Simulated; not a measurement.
The numbers below are computed, except where a source is named.
Rn4+, configuration [Xe] 4f14 5d10 6s(up 1, down 0) 6p3 (not the ground configuration).

Level of theory: non-relativistic Kohn-Sham, LDA (Slater exchange, Perdew-Wang correlation), spin-polarised, spherical densities, point nucleus; open shells are filled with parallel spins first (spin-orbit coupling, left out, can overturn this in heavy ions); relativity is left out, which matters for an element this heavy (a radial shooting solver on a logarithmic mesh with Libxc functionals).

Energy parts (eV):
| part | energy |
|---|---|
| total | -594767.53 |
| kinetic | 594590.73 |
| electron-nucleus | -1410250.15 |
| Hartree | 231246.35 |
| exchange-correlation | -10354.47 |

Orbitals (lengths in bohr, moments of r in powers of bohr):
orbital  occ.  eigenvalue (eV)      <r^2>
1s up       1        -87250.19  0.0004138
1s down     1        -87250.05  0.0004138
2s up       1        -14917.20   0.006390
2s down     1        -14917.13   0.006390
2p up       3        -14399.00   0.004699
2p down     3        -14398.90   0.004699
3s up       1        -3673.132    0.03898
3s down     1        -3673.048    0.03898
3p up       3        -3422.901    0.03568
3p down     3        -3422.808    0.03568
3d up       5        -2954.108    0.02719
3d down     5        -2954.022    0.02719
4s up       1        -893.7234     0.1806
4s down     1        -893.5761     0.1805
4p up       3        -781.5649     0.1828
4p down     3        -781.4111     0.1828
4d up       5        -573.1505     0.1858
4d down     5        -572.9918     0.1858
4f up       7        -287.5176     0.1881
4f down     7        -287.3541     0.1880
5s up       1        -203.8178     0.8240
5s down     1        -203.4088     0.8218
5p up       3        -163.4674     0.9252
5p down     3        -162.9973     0.9203
5d up       5         -95.3155      1.271
5d down     5         -94.5256      1.248
6s up       1         -56.9339      4.092
6s down     0         -53.6394      4.080
6p up       3         -45.9051      5.022
6p down     0         -42.5438      5.117

The highest occupied level is 6p up at -45.905 eV. The configuration is held as typed, so some empty levels lie below it. Virial ratio -V/T = 2.00030. Summed over all electrons, <r^2> = 45.49 bohr^2, which gives a Langevin (diamagnetic) susceptibility term of -36 x 10^-6 cm^3/mol. The spin density at the nucleus is 56.77 e/bohr^3 (1s -0.07, 2s 0.06, 3s 0.04, 4s -0.09, 5s -0.39, 6s 57.22). The density falls to 0.001 e/bohr^3 at r = 3.69 bohr.

Run time: the calculation behind this took 0.2 s of wall time on one thread (processor not recorded).
